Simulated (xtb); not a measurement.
xtb input (GFN1-xTB):

```bash
xtb mol.xyz --gfn 1 --opt tight --chrg 0 --uhf 1
```
mol.xyz:
```
3

La     0.09312442    -0.49573003    -0.61889396
Br    -0.25941605     2.21777587    -0.97675781
Br     0.10775627    -1.41044410     1.98467084
```

From its output:

```
[ERROR] Program stopped due to fatal error
-5- Geometry optimization failed
-4- xtb_geoopt: Trying to recover from failed geometry optimization
-3- xtb_geoopt: Geometry optimization did not converge
-2- optimizer_ancopt: Could not relax/optimize structure
-1- optimizer_relax: |grad| > 500, something is totally wrong!
########################################################################
```

Convergence was not reached.
